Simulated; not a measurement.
Correlation energies from several functionals, in hartree. Species: Al+ [Ne] 3s2; Lu18+ [Kr] 4d10 4f7; Ne6+ [He] 2s2; Ba [Xe] 6s2. All-electron calculation, non-relativistic Kohn-Sham, r2SCAN, spin-polarised, spherical densities, point nucleus; meta-GGA in the generalised Kohn-Sham scheme. Program: a radial shooting solver on a logarithmic mesh with Libxc functionals. Every spin shell is full or empty, so the densities are truly spherical. Functionals are evaluated on that one density, not self-consistently.

PW92: Al+ -0.93086; Lu18+ -5.9407; Ne6+ -0.33360; Ba -5.3547
PZ: Al+ -0.92845; Lu18+ -5.9367; Ne6+ -0.33291; Ba -5.3558
Chachiyo: Al+ -0.91355; Lu18+ -5.8732; Ne6+ -0.32778; Ba -5.2865
PBEsol: Al+ -0.50117; Lu18+ -3.6984; Ne6+ -0.12922; Ba -3.4022
P86: Al+ -0.48134; Lu18+ -3.7635; Ne6+ -0.13599; Ba -3.4227
OP (B88): Al+ -0.46356; Lu18+ -2.9122; Ne6+ -0.14210; Ba -2.7445
TPSS: Al+ -0.42829; Lu18+ -3.2923; Ne6+ -0.10602; Ba -3.0124
r2SCAN: Al+ -0.42889; Lu18+ -3.2721; Ne6+ -0.10706; Ba -3.0306
B95: Al+ -0.49552; Lu18+ -4.2192; Ne6+ -0.14414; Ba -3.6869
Tao-Mo: Al+ -0.38359; Lu18+ -3.2092; Ne6+ -0.082330; Ba -2.9106

Timing: 4 timed runs behind this took 0.09 to 0.26 s of wall time each, on one thread (processor not recorded).
